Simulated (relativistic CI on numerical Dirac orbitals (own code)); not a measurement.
**Hs XXIV: computed level list**

Computed by Dirac-Coulomb-Breit CI, orbitals from a KLI potential per configuration, QED by a radiative potential, unscaled Slater integrals (own radial code, finite nucleus).

CI space (outside the closed core [Xe] 4f14 5d10): 5f5 6s2, 5f7, 5f6 6s, 5f5 6s 6p, 5f4 6s2 6p, 5f4 6s2 5g, 5f4 6s2 7s, 5f4 6s2 8s. Double excitations out of closed p, d and f shells are left out; levels of such configurations are missing from the list, as are those of other unlisted configurations, and high levels can miss mixing partners.

The lowest level is 5f5 6s2 4G°_5/2, with 36 % of that term; Hund's rules for 5f5 6s2 give 6H° with J = 5/2, of which the calculation keeps J, while another term leads.

```csv
No.,Configuration,Term,J,E (eV),%,Lifetime (s)
1,5f5 6s2,4G°,5/2,0.0000,36,
2,5f5 6s2,6H°,7/2,3.8399,53,7.04e-04
3,5f5 6s2,6H°,5/2,4.5783,31,7.68e-04
4,5f5 6s2,6F°,3/2,4.8901,41,1.36e-03
5,5f5 6s2,6F°,1/2,5.5046,54,1.10e-01
6,5f5 6s2,6H°,9/2,5.9550,49,3.96e-03
7,5f5 6s2,2L°,15/2,6.5812,25,
8,5f5 6s2,6H°,11/2,6.8778,28,6.55e-02
9,5f5 6s2,6F°,7/2,7.1121,35,1.96e-03
10,5f5 6s2,4I°,13/2,7.3541,24,2.23e-01
11,5f5 6s2,6F°,9/2,8.3565,23,4.54e-03
12,5f5 6s2,6F°,5/2,9.1360,32,7.66e-04
13,5f5 6s2,4G°,11/2,9.5742,27,4.61e-03
14,5f5 6s2,6H°,5/2,10.0422,23,2.61e-04
15,5f5 6s2,4I°,9/2,10.0428,33,3.14e-04
16,5f5 6s2,4F°,3/2,10.3886,40,4.69e-04
17,5f5 6s2,4M°,15/2,10.5116,33,8.16e-04
18,5f5 6s2,6P°,3/2,10.6017,26,1.27e-03
19,5f5 6s2,4K°,11/2,10.6068,36,6.20e-04
20,5f5 6s2,6H°,13/2,10.8484,39,8.53e-04
21,5f5 6s2,2P°,1/2,11.0906,60,3.81e-04
22,5f5 6s2,4H°,7/2,11.4350,35,4.78e-04
23,5f5 6s2,4M°,17/2,11.5663,57,8.41e-04
24,5f6(5D) 6s,6D,1/2,11.5940,42,
25,5f5 6s2,4G°,7/2,11.8723,38,4.51e-04
26,5f5 6s2,4I°,9/2,12.5110,27,6.60e-04
27,5f5 6s2,4G°,9/2,12.6223,30,1.00e-03
28,5f5 6s2,2D°,5/2,12.7512,22,4.47e-04
29,5f5 6s2,4L°,15/2,12.7530,51,1.24e-03
30,5f5 6s2,4M°,19/2,12.9977,40,3.35e-02
```

Energies count from the lowest computed level; ° marks odd parity; lifetimes are radiative, by E1, M1, E2, M2, E3 decay to levels of this space only; some are left blank where a channel outside the calculation adds to the decay or the decay crosses a small, uncertain gap. Percentages are summed over parent terms; the parents shown are those of the largest component, closed shells are left out there.

The mean weight of the leading LS term, summed over parents, in these 30 levels is 36 %, and that of the leading jj configuration (from the same eigenvectors) 75 %, so jj coupling describes them better and the LS labels are nominal.

At this charge transitions that keep the count of f electrons are usually good to a few per cent. Terms inside the open d or f shell come out 10 to 20 % too wide with unscaled integrals. Levels that differ in their count of f electrons can be misplaced by several ten thousand cm⁻¹, since the correlation energy of f electrons is missing or only estimated; rates across such gaps can be off by orders of magnitude.

LS names give the leading component of a level, which can be under half, so a name can repeat, a term be missing and a line seem to break the LS rules.

Cost: the calculation behind this took 7.8 s of wall time on one thread of Arm Neoverse V1. The host was shared with other jobs, which can slow a run.
